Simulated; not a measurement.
Ionisation ladder of magnesium, from Mg to Mg8+. Each ion is in the ground configuration listed by NIST, and IE = E(next ion) - E(this ion). Method: Dirac Kohn-Sham, LDA (Slater exchange, Perdew-Wang correlation), spin-unpolarised, spherical densities, finite nucleus; open shells are shared between the two j in proportion to 2j + 1; Fermi nuclear charge, rms radius 3.057 fm; computed with a radial shooting solver on a logarithmic mesh with Libxc functionals.

Mg: configuration [Ne] 3s2; IE, Delta-SCF (eV) 8.068; <r> HOMO (bohr) 3.13; IE, NIST (eV) 7.646; kind exp.; error (eV) +0.422
Mg+: configuration [Ne] 3s1; IE, Delta-SCF (eV) 15.043; <r> HOMO (bohr) 2.78; IE, NIST (eV) 15.035; kind exp.; error (eV) +0.008
Mg2+: configuration [Ne]; IE, Delta-SCF (eV) 81.294; <r> HOMO (bohr) 0.685; IE, NIST (eV) 80.144; kind exp.; error (eV) +1.150
Mg3+: configuration [He] 2s2 2p5; IE, Delta-SCF (eV) 112.33; <r> HOMO (bohr) 0.642; IE, NIST (eV) 109.27; kind semi-emp.; error (eV) +3.1
Mg4+: configuration [He] 2s2 2p4; IE, Delta-SCF (eV) 146.38; <r> HOMO (bohr) 0.607; IE, NIST (eV) 141.33; kind semi-emp.; error (eV) +5.0
Mg5+: configuration [He] 2s2 2p3; IE, Delta-SCF (eV) 183.25; <r> HOMO (bohr) 0.576; IE, NIST (eV) 186.8; kind semi-emp.; error (eV) -3.5
Mg6+: configuration [He] 2s2 2p2; IE, Delta-SCF (eV) 222.74; <r> HOMO (bohr) 0.549; IE, NIST (eV) 225.0; kind semi-emp.; error (eV) -2.3
Mg7+: configuration [He] 2s2 2p1; IE, Delta-SCF (eV) 264.55; <r> HOMO (bohr) 0.525; IE, NIST (eV) 265.92; kind semi-emp.; error (eV) -1.4
Mg8+: configuration [He] 2s2; IE, Delta-SCF (eV) 327.61; <r> HOMO (bohr) 0.573; IE, NIST (eV) 327.99; kind semi-emp.; error (eV) -0.4

Reference values: NIST Atomic Spectra Database (exp. = measured, semi-emp. = semi-empirical, theory = theoretical value adopted there). The ionisation energy per charge of the ion left behind rises most, in proportion, at Mg2+ ([Ne]), from 7.522 to 27.098 eV. Against the entries that are not theoretical the mean signed error is +1.1 % and the largest +5.5 %. Spin polarisation and multiplet splitting are left out, so open shells lie too high by an amount that depends on their filling.

Beside tabulated values, note that spin-unpolarised runs miss the spin-polarisation part of the exchange energy of open shells.

Cost: 10 timed runs behind this needed 0.01 to 2.5 s of wall time each (median 0.02 s), on one thread (processor not recorded).
